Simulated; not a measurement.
Task: Isoelectronic series with 15 electrons, each ion in its NIST ground configuration. Calculated with a radial shooting solver on a logarithmic mesh with Libxc functionals: scalar-relativistic Kohn-Sham, PBE, spin-polarised, spherical densities, finite nucleus; open shells are filled with parallel spins first (spin-orbit coupling, left out, can overturn this in heavy ions); Fermi nuclear charge, rms radius of each element as measured or else 0.836 A^(1/3) + 0.57 fm. Total energies (hartree) and mean radii <r> (bohr):

ion    configuration  E (hartree)   3p up  3s down   3s up  2p down
Cl2+    [Ne] 3s2 3p3   -460.09308   1.588    1.448   1.437   0.4062
Mn10+   [Ne] 3s2 3p3  -1119.40793  0.7571   0.7568  0.7528   0.2453
As18+   [Ne] 3s2 3p3  -2081.94335  0.5039   0.5150  0.5131   0.1752
Nb26+   [Ne] 3s2 3p3  -3356.90805  0.3777   0.3892  0.3881   0.1358
In34+   [Ne] 3s2 3p3  -4957.23675  0.3015   0.3114  0.3107   0.1105
La42+   [Ne] 3s2 3p3   -6900.1358  0.2502   0.2581  0.2576  0.09279
Tb50+   [Ne] 3s2 3p3   -9208.0873  0.2133   0.2191  0.2187  0.07970
Ta58+   [Ne] 3s2 3p3  -11910.3144  0.1853   0.1890  0.1888  0.06958
Ac74+   [Ne] 3s2 3p3  -18664.4217  0.1455   0.1452  0.1451  0.05489
Bk82+   [Ne] 3s2 3p3  -22837.3734  0.1307   0.1283  0.1283  0.04936
Db90+   [Ne] 3s2 3p3  -27662.0782  0.1183   0.1137  0.1137  0.04465

Estimate the row of Tl66+ ([Ne] 3s2 3p3).

Result: E (hartree) -15045.4159; 3p up 0.1633; 3s down 0.1650; 3s up 0.1648; 2p down 0.06151.

Timing: 12 timed runs behind this took 0.15 to 0.17 s of wall time each (median 0.16 s), on one thread (processor not recorded).
